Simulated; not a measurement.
A set of 12 reactions (group exchange), with CCSD(T)/CBS values in kJ/mol:

```tsv
reaction	ΔE
`CNC[SiH3]` + `[SiH3][AlH][Br]` → `[CH3][Al]([SiH3])[Br]` + `NC[SiH3]`	-75.2
`F[SiH2]/C=C/[SiH3]` + `O[SiH2]O` → `O[SiH](O)/C=C\[SiH2]F` + SiH₄	-11.7
`C[CH2][GeH2][NH2]` + `OCO` → `[NH2][GeH2][OH]` + `CCCO`	-64.2
`CC(C)C=O` + `C1CSC1` → `CC1CCS1` + `CCC=O`	-6.2
`O[SiH2][SiH2][SiH3]` + `C[SiH2][GeH3]` → `[SiH3][SiH2][SiH2][SiH2][GeH3]` + CH₃OH	155.8
`[BH2][GaH][Se]C` + `[CH3][GeH3]` → `[CH3][GeH2][Se]C` + `[BH2][GaH2]`	59.7
`O[SiH2][SiH2][SiH3]` + `C=CCC(F)S` → `O[SiH2][SiH]([SiH3])S` + `C=CCCF`	-101.8
`[CH3][Ga]1[O]C[O]1` + SiH₄ → `[SiH3][Ga]1[O]C[O]1` + CH₄	-32.3
`CC#[C][GeH2][Cl]` + `C#[C][GeH2][OH]` → `CC#[C][GeH2][OH]` + `C#[C][GeH2][Cl]`	-2.0
`FC(Br)CI` + `N=C[SiH3]` → `N=C([SiH3])CI` + `FCBr`	-8.2
`CC(C)CC(C)O` + `CC` → `CCC(C)CC(C)C` + H₂O	-35.5
`CO[SiH2]N[SiH3]` + `BC(F)[SiH3]` → `BC(F)[SiH2][SiH3]` + `CO[SiH2]N`	50.2
```

Program: an electronic-structure code. Geometries: PBE0-D4/def2-TZVP. ΔE: electronic, gas phase. CCSD(T)/CBS adds triple-zeta CCSD(T) − MP2 to the extrapolated MP2 energy (def2 sets, frozen cores). This one scheme is used for every species. Double bonds are as drawn, so ΔE can hold a change between cis and trans. DFT in def2-TZVPP. B3LYP here is the variant with VWN-RPA as its local correlation; programs differ in this. Elements past krypton have def2 core potentials. For Br, Ga, Ge, I, Se outer-core shells are correlated without core-valence functions, which leaves a few kJ/mol of doubt a bond. Scalar relativity is left out up to krypton. Each species was taken in one conformer, which may not be the lowest.

Give the mean, mean absolute and largest difference (level minus CCSD(T)/CBS, kJ/mol) for: PBE-D4, B3LYP-D4, ωB97X-V, B2PLYP, PBE, PBE0, B3LYP, MP2/def2-TZVPP, SCS-MP2/def2-TZVPP, CCSD(T)/def2-TZVPP, HF/def2-QZVPP, SCS-MP2/def2-QZVPP, HF/CBS(def2), MP2/CBS(def2). (Best estimate.)

Computed: 
| level | mean | mean absolute | largest |
| --- | --- | --- | --- |
| PBE-D4 | -3.9 | 8.4 | -23.2 |
| B3LYP-D4 | -0.5 | 3.9 | 13.4 |
| ωB97X-V | 0.7 | 3.3 | 12.2 |
| B2PLYP | 2.3 | 3.3 | 16.0 |
| PBE | -1.7 | 7.9 | -23.1 |
| PBE0 | -1.2 | 5.3 | 15.7 |
| B3LYP | 2.9 | 4.7 | 26.3 |
| MP2/def2-TZVPP | 0.8 | 3.1 | 8.4 |
| SCS-MP2/def2-TZVPP | 2.6 | 3.9 | 12.1 |
| CCSD(T)/def2-TZVPP | 0.7 | 1.9 | 3.7 |
| HF/def2-QZVPP | 6.9 | 10.6 | 29.1 |
| SCS-MP2/def2-QZVPP | 2.2 | 4.0 | 12.0 |
| HF/CBS(def2) | 6.9 | 10.7 | 29.0 |
| MP2/CBS(def2) | 0.1 | 3.9 | 10.9 |

The largest T1 diagnostic in the set is 0.018, for `[SiH3][Ga]1[O]C[O]1` (customary mark 0.02).

CCSD(T)/CBS is a level of theory with its own doubt, and the functionals carry their triple-zeta basis error, so these figures describe this set and don't rank the functionals.

Wall-clock times of runs on species here (3 to 26 atoms): PBE-D4/def2-TZVPP single point (46 runs), 0.25 to 10 s each on 2 to 6 threads, plus one NVIDIA H100 GPU for 5 of the runs; wB97X-V/def2-TZVPP single point (46 runs), 0.5 to 19 s each on 2 to 6 threads, plus one NVIDIA H100 GPU for 5 of the runs; MP2/def2-QZVPP single point (39 runs), 4.6 to 63 s each on 2 to 6 threads, plus one NVIDIA H100 GPU for 6 of the runs; PBE0-D4/def2-TZVP vibrational analysis (31 runs), 0.8 s to 7.1 min each on 2 to 4 threads. They ran on various AMD EPYC, Arm Neoverse and Intel Xeon processors (where recorded). Some hosts and some GPUs were shared, so the times are rough. The program was a development build.
